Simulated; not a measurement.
Vertical singlet–triplet gap (eV) of eight silicon and germanium compounds: PBE beside ωB97X-V, computed with an electronic-structure code for isolated molecules in the bases named; differences from unrounded values. The eight are the first of their class met in an unordered collection, after screening for sound electronic states; none was chosen by its value. Functionals give these values as differences of separate SCF runs (ΔSCF), EOM-CCSD as a root; each molecule has one DFT geometry for both levels.

```csv
molecule,basis,ωB97X-V,PBE,difference
"C₃H₈FNSi, SMILES C=C[Si@H](F)NC",def2-SVPD,4.37,4.29,-0.08
"C3H8FNSi, SMILES C/C=N/[C@H](F)[SiH3]",def2-SVPD,4.87,4.64,-0.23
"C4H7NSi, SMILES C/C(C#N)=C/[SiH3]",def2-SVPD,3.61,3.44,-0.17
"CH₈N₂Si₃, SMILES C1=N[SiH2][SiH2]N[SiH2]1",def2-SVPD,2.74,2.55,-0.20
"C2H8FNSi2, SMILES N[Si@H]1[SiH2]C[C@@H]1F",def2-SVPD,5.39,4.48,-0.91
"C₃H₈ClFSi, SMILES Cl[Si@@H](F)CCC",def2-SVPD,8.06,6.83,-1.23
"C4H7ClSi, SMILES C1=C(C[C@@H]1[SiH3])Cl",def2-SVPD,4.13,4.01,-0.12
"C₂H₇FSi₃, SMILES F[SiH2]C#C[SiH2][SiH3]",def2-SVPD,4.62,4.29,-0.33
```

PBE lies below ωB97X-V in 8 and above it in 0 of the eight; the mean signed difference is -0.41 and the largest -1.23 eV.
